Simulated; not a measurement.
**Nudged elastic band run: BrFH$_{4}$Si**

Input file:

```yaml
crystal:
  periodic: [false, false, false]
  atoms:
    - { symbol: Si, position_ang: [0.480455, -0.165304, -0.073564] }
    - { symbol: H, position_ang: [0.97053, -0.653489, 1.237865] }
    - { symbol: H, position_ang: [1.566618, 0.454186, -0.871938] }
    - { symbol: F, position_ang: [-0.629985, 1.028741, 0.235719] }
    - { symbol: H, position_ang: [-0.223071, -1.227607, -0.831817] }
    - { symbol: Br, position_ang: [-3.332404, 0.015187, 2.059996] }
    - { symbol: H, position_ang: [-2.305842, 0.665186, 1.294439] }
basis:
  gaussian: { orbitals: def2-SVPD }
hamiltonian:
  xc: b3lyp
  dispersion: d4
neb:
  order_check: false
  images: 6
  f_tol: 0.05
  max_iterations: 60
  climbing: false
  final_atoms:
    - { symbol: Si, position_ang: [-0.63813095, 0.40287904, -0.36074096] }
    - { symbol: H, position_ang: [0.56640273, -1.22139264, 2.23500635] }
    - { symbol: H, position_ang: [0.52966307, 1.04198601, 0.28220207] }
    - { symbol: F, position_ang: [-0.82841611, 1.08418779, -1.8371339] }
    - { symbol: H, position_ang: [-0.51635914, -1.05783889, -0.55280073] }
    - { symbol: Br, position_ang: [-2.46815722, 0.83665331, 0.8410562] }
    - { symbol: H, position_ang: [-0.11870138, -0.96957463, 2.44311097] }
  initial_path:
    images:
      - { positions_ang: [[0.480455, -0.165304, -0.073564], [0.97053, -0.653489, 1.237865], [1.566618, 0.454186, -0.871938], [-0.629985, 1.028741, 0.235719], [-0.223071, -1.227607, -0.831817], [-3.332404, 0.015187, 2.059996], [-2.305842, 0.665186, 1.294439]] }
      - { positions_ang: [[0.33317046, -0.09831568, -0.06234689], [0.7227167, -0.5303791, 1.38323799], [1.49057013, 0.36552793, -0.79990878], [-0.67926141, 1.14536311, 0.0858546], [-0.38100194, -1.17013875, -0.77998908], [-3.0778181, -0.00319613, 1.74842148], [-1.88207483, 0.40803862, 1.47543068]] }
      - { positions_ang: [[0.18588591, -0.03132736, -0.05112978], [0.47490341, -0.4072692, 1.52861098], [1.41452226, 0.27686987, -0.72787957], [-0.72853783, 1.26198521, -0.06400981], [-0.53893289, -1.11267051, -0.72816116], [-2.82323221, -0.02157926, 1.43684697], [-1.45830766, 0.15089124, 1.65642236]] }
      - { positions_ang: [[0.03860137, 0.03566096, -0.03991266], [0.22709011, -0.28415931, 1.67398397], [1.33847439, 0.1882118, -0.65585035], [-0.77781424, 1.37860732, -0.21387421], [-0.69686383, -1.05520226, -0.67633325], [-2.56864631, -0.03996238, 1.12527245], [-1.03454049, -0.10625614, 1.83741405]] }
      - { positions_ang: [[-0.12119662, 0.11682997, -0.08093794], [0.16935764, -0.3652884, 1.81643273], [1.19033797, 0.27218323, -0.49097319], [-0.80616155, 1.38652829, -0.50999605], [-0.73876213, -1.03094967, -0.63647378], [-2.44518249, 0.07738995, 0.95113819], [-0.72209183, -0.33979337, 2.00151004]] }
      - { positions_ang: [[-0.29350806, 0.21217966, -0.17420562], [0.30170601, -0.65065648, 1.95595727], [0.97011301, 0.52878416, -0.23324811], [-0.81357973, 1.28574813, -0.95237533], [-0.6646278, -1.03991274, -0.60858276], [-2.45284073, 0.33047773, 0.9144442], [-0.52096168, -0.54972045, 2.14871035]] }
      - { positions_ang: [[-0.46581951, 0.30752935, -0.26747329], [0.43405437, -0.93602456, 2.09548181], [0.74988804, 0.78538509, 0.02447698], [-0.82099792, 1.18496796, -1.39475462], [-0.59049347, -1.04887581, -0.58069174], [-2.46049897, 0.58356552, 0.8777502], [-0.31983153, -0.75964754, 2.29591066]] }
      - { positions_ang: [[-0.63813095, 0.40287904, -0.36074096], [0.56640273, -1.22139264, 2.23500635], [0.52966307, 1.04198601, 0.28220207], [-0.82841611, 1.08418779, -1.8371339], [-0.51635914, -1.05783889, -0.55280073], [-2.46815722, 0.83665331, 0.8410562], [-0.11870138, -0.96957463, 2.44311097]] }
```

Command:

```bash
$ dft run input.yaml --threads 4 --pin off --max-ram 5120MiB --backend cpu --events-out ev --progress --plain --runs-dir out
```

Output, in part (warnings, iteration lines, the closing report on the highest movable image, with atoms numbered from 0):

```
NEB end point (image 0): max|allowed force component| = 1.847e-2 eV/Å (the criterion of neb.relax_end_points is 1.000e-2)
NEB end point (image 7): max|allowed force component| = 2.575e-2 eV/Å (the criterion of neb.relax_end_points is 1.000e-2)
NEB iter   1: max|band force component| = 9.666e0 eV/Å  barrier→ = 3.1787 eV  barrier← = 3.6958 eV  Δτ_max = 0.2000 Å  (193 SCF iters)
NEB iter   2: max|band force component| = 5.600e0 eV/Å  barrier→ = 2.1150 eV  barrier← = 2.6322 eV  Δτ_max = 0.2000 Å  (174 SCF iters)
NEB iter   3: max|band force component| = 2.445e0 eV/Å  barrier→ = 1.5468 eV  barrier← = 2.0639 eV  Δτ_max = 0.1962 Å  (165 SCF iters)
NEB iter   4: max|band force component| = 2.032e0 eV/Å  barrier→ = 1.4643 eV  barrier← = 1.9814 eV  Δτ_max = 0.1976 Å  (167 SCF iters)
NEB iter   5: max|band force component| = 9.784e-1 eV/Å  barrier→ = 1.2859 eV  barrier← = 1.8030 eV  Δτ_max = 0.2000 Å  (170 SCF iters)
NEB iter   6: max|band force component| = 3.567e0 eV/Å  barrier→ = 1.3720 eV  barrier← = 1.8891 eV  Δτ_max = 0.1010 Å  (170 SCF iters)
NEB iter   7: max|band force component| = 1.223e0 eV/Å  barrier→ = 1.5220 eV  barrier← = 2.0391 eV  Δτ_max = 0.2000 Å  (171 SCF iters)
NEB iter   8: max|band force component| = 5.813e-1 eV/Å  barrier→ = 1.0567 eV  barrier← = 1.5738 eV  Δτ_max = 0.1064 Å  (171 SCF iters)
NEB iter   9: max|band force component| = 3.373e-1 eV/Å  barrier→ = 0.9733 eV  barrier← = 1.4905 eV  Δτ_max = 0.0780 Å  (165 SCF iters)
NEB iter  10: max|band force component| = 1.426e-1 eV/Å  barrier→ = 1.0921 eV  barrier← = 1.6092 eV  Δτ_max = 0.1875 Å  (164 SCF iters)
NEB iter  11: max|band force component| = 2.464e0 eV/Å  barrier→ = 1.2519 eV  barrier← = 1.7690 eV  Δτ_max = 0.1010 Å  (171 SCF iters)
NEB iter  12: max|band force component| = 7.679e-1 eV/Å  barrier→ = 1.3309 eV  barrier← = 1.8480 eV  Δτ_max = 0.2000 Å  (168 SCF iters)
NEB iter  13: max|band force component| = 1.096e0 eV/Å  barrier→ = 1.7581 eV  barrier← = 2.2752 eV  Δτ_max = 0.0994 Å  (167 SCF iters)
NEB iter  14: max|band force component| = 8.722e-1 eV/Å  barrier→ = 1.7740 eV  barrier← = 2.2911 eV  Δτ_max = 0.0732 Å  (160 SCF iters)
NEB iter  15: max|band force component| = 6.031e-1 eV/Å  barrier→ = 1.7213 eV  barrier← = 2.2384 eV  Δτ_max = 0.0993 Å  (151 SCF iters)
NEB iter  16: max|band force component| = 3.916e-1 eV/Å  barrier→ = 1.7105 eV  barrier← = 2.2276 eV  Δτ_max = 0.0500 Å  (157 SCF iters)
NEB iter  17: max|band force component| = 1.703e-1 eV/Å  barrier→ = 1.7070 eV  barrier← = 2.2241 eV  Δτ_max = 0.0414 Å  (148 SCF iters)
NEB iter  18: max|band force component| = 1.102e-1 eV/Å  barrier→ = 1.7031 eV  barrier← = 2.2202 eV  Δτ_max = 0.0176 Å  (152 SCF iters)
NEB iter  19: max|band force component| = 9.964e-2 eV/Å  barrier→ = 1.7043 eV  barrier← = 2.2214 eV  Δτ_max = 0.0209 Å  (152 SCF iters)
NEB iter  20: max|band force component| = 1.410e-1 eV/Å  barrier→ = 1.7022 eV  barrier← = 2.2193 eV  Δτ_max = 0.0105 Å  (150 SCF iters)
NEB iter  21: max|band force component| = 1.268e-1 eV/Å  barrier→ = 1.6985 eV  barrier← = 2.2157 eV  Δτ_max = 0.0104 Å  (139 SCF iters)
NEB iter  22: max|band force component| = 1.177e-1 eV/Å  barrier→ = 1.6943 eV  barrier← = 2.2114 eV  Δτ_max = 0.0209 Å  (147 SCF iters)
NEB iter  23: max|band force component| = 1.329e-1 eV/Å  barrier→ = 1.6850 eV  barrier← = 2.2021 eV  Δτ_max = 0.0209 Å  (152 SCF iters)
NEB iter  24: max|band force component| = 1.609e-1 eV/Å  barrier→ = 1.6737 eV  barrier← = 2.1908 eV  Δτ_max = 0.0209 Å  (149 SCF iters)
NEB iter  25: max|band force component| = 1.727e-1 eV/Å  barrier→ = 1.6617 eV  barrier← = 2.1788 eV  Δτ_max = 0.0418 Å  (150 SCF iters)
NEB iter  26: max|band force component| = 2.232e-1 eV/Å  barrier→ = 1.6306 eV  barrier← = 2.1477 eV  Δτ_max = 0.0836 Å  (154 SCF iters)
NEB iter  27: max|band force component| = 2.111e-1 eV/Å  barrier→ = 1.5549 eV  barrier← = 2.0720 eV  Δτ_max = 0.0834 Å  (154 SCF iters)
NEB iter  28: max|band force component| = 1.458e-1 eV/Å  barrier→ = 1.5030 eV  barrier← = 2.0201 eV  Δτ_max = 0.0831 Å  (151 SCF iters)
NEB iter  29: max|band force component| = 1.638e-1 eV/Å  barrier→ = 1.4058 eV  barrier← = 1.9229 eV  Δτ_max = 0.0418 Å  (155 SCF iters)
NEB iter  30: max|band force component| = 1.060e-1 eV/Å  barrier→ = 1.3733 eV  barrier← = 1.8904 eV  Δτ_max = 0.0837 Å  (147 SCF iters)
NEB iter  31: max|band force component| = 3.286e-1 eV/Å  barrier→ = 1.3386 eV  barrier← = 1.8557 eV  Δτ_max = 0.0417 Å  (154 SCF iters)
NEB iter  32: max|band force component| = 9.438e-2 eV/Å  barrier→ = 1.3015 eV  barrier← = 1.8186 eV  Δτ_max = 0.0829 Å  (148 SCF iters)
NEB iter  33: max|band force component| = 6.946e-2 eV/Å  barrier→ = 1.2623 eV  barrier← = 1.7794 eV  Δτ_max = 0.0827 Å  (152 SCF iters)
NEB iter  34: max|band force component| = 1.186e-1 eV/Å  barrier→ = 1.2151 eV  barrier← = 1.7322 eV  Δτ_max = 0.0418 Å  (160 SCF iters)
NEB iter  35: max|band force component| = 1.231e-1 eV/Å  barrier→ = 1.1918 eV  barrier← = 1.7090 eV  Δτ_max = 0.0418 Å  (148 SCF iters)
NEB iter  36: max|band force component| = 1.127e-1 eV/Å  barrier→ = 1.1573 eV  barrier← = 1.6744 eV  Δτ_max = 0.0418 Å  (146 SCF iters)
NEB iter  37: max|band force component| = 1.018e-1 eV/Å  barrier→ = 1.1272 eV  barrier← = 1.6443 eV  Δτ_max = 0.0419 Å  (148 SCF iters)
NEB iter  38: max|band force component| = 8.115e-2 eV/Å  barrier→ = 1.0908 eV  barrier← = 1.6079 eV  Δτ_max = 0.0419 Å  (147 SCF iters)
NEB iter  39: max|band force component| = 6.671e-2 eV/Å  barrier→ = 1.0605 eV  barrier← = 1.5776 eV  Δτ_max = 0.0837 Å  (147 SCF iters)
NEB iter  40: max|band force component| = 7.377e-2 eV/Å  barrier→ = 1.0607 eV  barrier← = 1.5778 eV  Δτ_max = 0.0417 Å  (163 SCF iters)
NEB iter  41: max|band force component| = 7.102e-2 eV/Å  barrier→ = 1.0778 eV  barrier← = 1.5950 eV  Δτ_max = 0.0421 Å  (146 SCF iters)
NEB iter  42: max|band force component| = 6.628e-2 eV/Å  barrier→ = 1.0822 eV  barrier← = 1.5993 eV  Δτ_max = 0.0419 Å  (147 SCF iters)
NEB iter  43: max|band force component| = 6.946e-2 eV/Å  barrier→ = 1.0835 eV  barrier← = 1.6006 eV  Δτ_max = 0.0418 Å  (147 SCF iters)
NEB iter  44: max|band force component| = 7.404e-2 eV/Å  barrier→ = 1.0836 eV  barrier← = 1.6007 eV  Δτ_max = 0.0419 Å  (148 SCF iters)
NEB iter  45: max|band force component| = 7.588e-2 eV/Å  barrier→ = 1.0818 eV  barrier← = 1.5989 eV  Δτ_max = 0.0837 Å  (147 SCF iters)
NEB iter  46: max|band force component| = 8.499e-2 eV/Å  barrier→ = 1.0822 eV  barrier← = 1.5993 eV  Δτ_max = 0.1659 Å  (158 SCF iters)
NEB iter  47: max|band force component| = 1.359e-1 eV/Å  barrier→ = 1.0752 eV  barrier← = 1.5923 eV  Δτ_max = 0.0836 Å  (161 SCF iters)
NEB iter  48: max|band force component| = 1.511e-1 eV/Å  barrier→ = 1.0528 eV  barrier← = 1.5699 eV  Δτ_max = 0.0418 Å  (160 SCF iters)
NEB iter  49: max|band force component| = 1.263e-1 eV/Å  barrier→ = 1.0139 eV  barrier← = 1.5310 eV  Δτ_max = 0.0416 Å  (146 SCF iters)
NEB iter  50: max|band force component| = 9.476e-2 eV/Å  barrier→ = 0.9880 eV  barrier← = 1.5052 eV  Δτ_max = 0.0417 Å  (149 SCF iters)
NEB iter  51: max|band force component| = 9.650e-2 eV/Å  barrier→ = 0.9328 eV  barrier← = 1.4499 eV  Δτ_max = 0.0416 Å  (146 SCF iters)
NEB iter  52: max|band force component| = 6.598e-2 eV/Å  barrier→ = 0.8976 eV  barrier← = 1.4147 eV  Δτ_max = 0.0417 Å  (148 SCF iters)
NEB iter  53: max|band force component| = 4.531e-2 eV/Å  barrier→ = 0.8569 eV  barrier← = 1.3740 eV  Δτ_max = 0.0000 Å  (297 SCF iters)
Total energy: -80695.38273423 eV, -2965.5006181879 hartree
Atom 0 at    -0.306094     0.284058    -0.076716 Å, force    -0.430437     0.582405     0.096430 eV/Å
Atom 1 at    -0.399235    -1.292401     1.400253 Å, force     0.029643    -0.484089     0.626078 eV/Å
Atom 2 at     0.862955     1.135510     0.216432 Å, force     0.059473     0.187145    -0.092925 eV/Å
Atom 3 at    -1.275628     0.679349    -1.326749 Å, force     0.100267     0.300338    -0.438592 eV/Å
Atom 4 at     0.255685    -1.015862    -0.612209 Å, force    -0.549001     0.128775     0.632189 eV/Å
Atom 5 at    -1.775593     1.148355     1.606152 Å, force     0.192559     0.171135    -0.693542 eV/Å
Atom 6 at    -0.835789    -0.822109     1.843537 Å, force     0.597496    -0.885709    -0.129638 eV/Å
Dipole moment:     0.412774    -0.302625     0.051504 e Å
```

The forces met the threshold. Neighbouring images differ by up to 1.2 eV, so the band resolves the path poorly. No image climbed, so the highest image needn't sit at the top of the path. A band with more images between the same ends climbed to 1.69 eV, so this one has probably stepped over the top. The orbitals stay closed-shell, which can raise the energy where a bond breaks towards radicals; this wasn't checked here.

Final band (atoms are numbered from 1 in the order of the input):

```json
{"image": "0", "path coordinate (Å)": "0.00", "energy (kJ/mol)": "0.0", "Si1–H2 (Å)": "1.48", "Br6–H7 (Å)": "1.44", "Si1–Br6 (Å)": "4.37"}
{"image": "1", "path coordinate (Å)": "1.21", "energy (kJ/mol)": "0.1", "Si1–H2 (Å)": "1.48", "Br6–H7 (Å)": "1.44", "Si1–Br6 (Å)": "4.47"}
{"image": "2", "path coordinate (Å)": "2.43", "energy (kJ/mol)": "4.8", "Si1–H2 (Å)": "1.48", "Br6–H7 (Å)": "1.43", "Si1–Br6 (Å)": "4.33"}
{"image": "3", "path coordinate (Å)": "3.63", "energy (kJ/mol)": "11.3", "Si1–H2 (Å)": "1.49", "Br6–H7 (Å)": "1.43", "Si1–Br6 (Å)": "4.18"}
{"image": "4", "path coordinate (Å)": "4.84", "energy (kJ/mol)": "69.8", "Si1–H2 (Å)": "1.54", "Br6–H7 (Å)": "1.48", "Si1–Br6 (Å)": "3.07"}
{"image": "5", "path coordinate (Å)": "6.04", "energy (kJ/mol)": "82.7", "Si1–H2 (Å)": "2.16", "Br6–H7 (Å)": "2.20", "Si1–Br6 (Å)": "2.40"}
{"image": "6", "path coordinate (Å)": "7.25", "energy (kJ/mol)": "-37.8", "Si1–H2 (Å)": "2.99", "Br6–H7 (Å)": "2.75", "Si1–Br6 (Å)": "2.24"}
{"image": "7", "path coordinate (Å)": "8.46", "energy (kJ/mol)": "-49.9", "Si1–H2 (Å)": "3.29", "Br6–H7 (Å)": "3.37", "Si1–Br6 (Å)": "2.23"}
```

Time of the run: 7.4 min on 4 threads of Arm Neoverse V2, on a shared host, peak memory 0.3 GiB.
